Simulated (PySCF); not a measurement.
Vertical excitation energies

Species: C7H8FN.
SMILES: `N#C/C=C1\CC[C@@H](F)C1`

Theory: TDDFT CAM-B3LYP/def2-SVPD, vertical, gas phase, core orbitals frozen in the response (PySCF). The structure is a single GFN2-xTB conformer in the gas phase; no vibrational or solvent corrections.

```csv
state,E (eV),E (kJ/mol),λ (nm),f,"main configurations (H = HOMO, L = LUMO)"
S1,5.96,575,208.0,0.429,H→L (95%)
S2,6.63,639,187.1,0.0018,H-1→L (75%)
S3,6.84,660,181.4,0.0003,"H→L+2 (27%), H→L+1 (25%), H→L+4 (17%)"
S4,7.30,705,169.7,0.0005,"H→L+1 (53%), H→L+4 (21%), H→L+3 (9%)"
S5,7.52,726,164.8,0.0023,"H-3→L (45%), H-4→L (23%), H-6→L (22%)"
S6,7.89,761,157.2,0.0074,"H-2→L (64%), H-5→L (11%)"
S7,8.00,772,154.9,0.0008,"H→L+2 (51%), H→L+7 (14%), H→L+1 (11%)"
S8,8.08,780,153.4,0.034,"H-4→L (23%), H-2→L (14%), H-3→L (13%)"
```

Triplets, Tamm–Dancoff:

```json
{"state": "T1", "E (eV)": "3.58", "λ (nm)": "346.1", "main configurations (H = HOMO, L = LUMO)": "H→L (94%)"}
{"state": "T2", "E (eV)": "6.19", "λ (nm)": "200.3", "main configurations (H = HOMO, L = LUMO)": "H-1→L (58%), H→L+4 (8%)"}
{"state": "T3", "E (eV)": "6.44", "λ (nm)": "192.4", "main configurations (H = HOMO, L = LUMO)": "H-5→L (20%), H-1→L+4 (10%), H-6→L (9%)"}
```

The lowest singlet comes at 208 nm (575 kJ/mol) in the ultraviolet; it is strong; its leading configuration is HOMO→LUMO (95%). The lowest level is also the most intense of those listed (f = 0.429). Löwdin shares by element: HOMO carbon 62% or more, nitrogen 18% (atoms not listed hold the other 20%); LUMO carbon 60% or more, nitrogen 13% (atoms not listed hold the other 28%). The oscillator strengths of these states sum to 0.476; summed over the whole spectrum of an exact calculation they would give the number of electrons, 66 (Thomas–Reiche–Kuhn). Weighted by f, the mean energy of these states is 6.16 eV. The listed states span 2.12 eV, and the widest gap between neighbours is 0.67 eV (S1 to S2). Only the lowest 8 singlets were computed, as vertical energies without vibronic structure.

The run took 2.3 min wall, 1.7 min CPU on an x86-64 server with one thread, no GPU, shared host.
